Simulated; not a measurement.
Values are calculated unless marked as measured or tabulated.
Species: Fr66+. Configuration: [Ne] 3p6 3d3 4p2 (not the ground configuration). Level of theory: Dirac Kohn-Sham, RPBE, spin-unpolarised, spherical densities, finite nucleus; open shells are shared between the two j in proportion to 2j + 1; Fermi nuclear charge, rms radius 5.6951 fm (a radial shooting solver on a logarithmic mesh with Libxc functionals).

Unscreened Slater integrals over Kohn-Sham orbitals (cm^-1). Large and small components are both included. Empty in this configuration: 3s1/2.

\begin{tabular}{lr}
integral & value \\ \hline
F0(4p3/2,4p3/2) & 651660 \\
F2(4p3/2,4p3/2) & 332630 \\
F0(4p3/2,4p1/2) & 673190 \\
G2(4p3/2,4p1/2) & 328910 \\
F0(4p3/2,3d5/2) & 822170 \\
F2(4p3/2,3d5/2) & 248010 \\
G1(4p3/2,3d5/2) & 77801 \\
G3(4p3/2,3d5/2) & 80359 \\
F0(4p3/2,3d3/2) & 827830 \\
F2(4p3/2,3d3/2) & 243250 \\
G1(4p3/2,3d3/2) & 77709 \\
G3(4p3/2,3d3/2) & 78694 \\
F0(4p3/2,3s1/2) & 808110 \\
G1(4p3/2,3s1/2) & 81408 \\
F0(4p1/2,4p1/2) & 698490 \\
F0(4p1/2,3d5/2) & 868520 \\
G3(4p1/2,3d5/2) & 88827 \\
F0(4p1/2,3d3/2) & 874890 \\
G1(4p1/2,3d3/2) & 86901 \\
F0(4p1/2,3s1/2) & 853100 \\
G1(4p1/2,3s1/2) & 75714 \\
F0(3d5/2,3d5/2) & 1438600 \\
F2(3d5/2,3d5/2) & 747550 \\
F4(3d5/2,3d5/2) & 484570 \\
F0(3d5/2,3d3/2) & 1461300 \\
F2(3d5/2,3d3/2) & 754020 \\
G2(3d5/2,3d3/2) & 732320 \\
G4(3d5/2,3d3/2) & 474360 \\
F0(3d5/2,3s1/2) & 1349900 \\
G2(3d5/2,3s1/2) & 542320 \\
F0(3d3/2,3d3/2) & 1485800 \\
F2(3d3/2,3d3/2) & 762460 \\
F0(3d3/2,3s1/2) & 1368100 \\
G2(3d3/2,3s1/2) & 531530 \\
F0(3s1/2,3s1/2) & 1301300 \\
\end{tabular}

The run behind this took 0.12 s (wall time) on one thread (processor not recorded).
